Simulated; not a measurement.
Reactions of `C=N[SiH2]F`.

Program: an electronic-structure code. Geometries: PBE0-D4/def2-TZVP. ΔE: electronic, gas phase. CCSD(T)/CBS adds triple-zeta CCSD(T) − MP2 to the extrapolated MP2 energy (def2 sets, frozen cores). This one scheme is used for every species, atoms too. Functionals use def2-TZVPP. Open shells (•) are unrestricted, without spin–orbit coupling. Spin–orbit coupling would lower the free atoms: a little for C, F, Si. def2 core potentials past Kr. For Br, Ge, In, Sb outer-core shells are correlated without core-valence functions, so the limit isn't a true one: a few kJ/mol of doubt a bond, and 10 to 20 or more in all where bonds break to atoms. Scalar relativity is left out up to krypton. Each species was taken in one conformer, which may not be the lowest.

| reaction | MP2/CBS(def2) (kJ/mol) | PBE-D4 (kJ/mol) | CCSD(T)/CBS(def2) (kJ/mol) |
| --- | --- | --- | --- |
| `C=N[SiH2]F` + HCl → `C=N[SiH2]Cl` + H–F | 29 | 29 | 35 |
| `C=N[SiH2]F` + silanol → `C=N[SiH2]O[SiH3]` + H–F | 20 | 27 | 21 |
| `C=N[SiH2]F` → `F[SiH]1CN1` | 53 | 49 | 63 |
| `C=N[SiH2]F` + `[NH2][GeH3]` → `[NH2][GeH2][SiH2]F` + `C=N` | 56 | 38 | 49 |
| `C=N[SiH2]F` → C• + F• + 4 H• + N• + Si• | 3069 | 3058 | 3012 |
| `C=N[SiH2]F` + `[NH2][In]([OH])[Br]` → `C=N[SiH2]N` + `[OH][In]([F])[Br]` | 59 | 46 | 56 |
| `C=N[SiH2]F` → `N=C(F)[SiH3]` | 237 | 193 | 226 |
| `C=N[SiH2]F` + H₂S → `C=N[SiH2]S` + H–F | 78 | 74 | 83 |
| `C=N[SiH2]F` + `O[SiH](O)F` → `O[SiH](F)O[SiH2]F` + `C=N` | -74 | -63 | -77 |
| `C=N[SiH2]F` + `[SiH3][CH](S)[SbH2]` → `C=N[SiH2][SbH2]` + `FC([SiH3])S` | 204 | 150 | 189 |

Largest T1 diagnostic: 0.014, for `[OH][In]([F])[Br]`.

Wall times of runs on species here (2 to 12 atoms): PBE-D4/def2-TZVPP single point (21 runs), 0.2 to 3.6 s each on 2 to 4 threads; PBE0-D4/def2-TZVP vibrational analysis (19 runs), 1.2 s to 3.7 min each on 2 to 4 threads, plus one NVIDIA H100 GPU for one of the runs. They ran on various AMD EPYC, Arm Neoverse and Intel Xeon processors (where recorded). Some hosts and some GPUs were shared, so the times are rough. The program was a development build.
